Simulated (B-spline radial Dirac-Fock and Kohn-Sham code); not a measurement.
Atomic rutherfordium: differential elastic cross section for electrons at 508 eV

The computed values come from a radial B-spline solver: relativistic (Dirac) partial waves in the static field of the Dirac-Fock atom with Furness-McCarthy exchange, without polarisation or absorption potentials.

| θ (°) | dσ/dΩ (a₀²/sr) | Sherman function |
| --- | --- | --- |
| 0 | 172 | 0.000 |
| 10 | 23.5 | -0.007 |
| 20 | 3.98 | 0.037 |
| 30 | 2.29 | 0.079 |
| 40 | 0.366 | 0.057 |
| 50 | 0.275 | -0.211 |
| 60 | 0.988 | 0.009 |
| 70 | 0.717 | 0.101 |
| 80 | 0.0807 | 0.339 |
| 90 | 0.154 | -0.471 |
| 100 | 0.463 | -0.255 |
| 110 | 0.291 | -0.276 |
| 120 | 0.0238 | -0.411 |
| 130 | 0.120 | 0.296 |
| 140 | 0.198 | 0.184 |
| 150 | 0.0249 | 0.320 |
| 160 | 0.195 | -0.101 |
| 170 | 0.948 | -0.023 |
| 180 | 1.42 | 0.000 |

Q: What integrated cross sections go with this distribution?

A: The total elastic cross section is 14.6 a₀², the first transport cross section 3.67 a₀² and the second, weighted with (3/2) sin²θ, 5.06 a₀². The mean deflection is ⟨1 − cos θ⟩ = 0.252, and 10 % of the collisions scatter beyond 90°.

On this grid of angles the cross section has minima near 50°, 80°, 120°, 150°, from interference among the few low partial waves with large phase shifts.
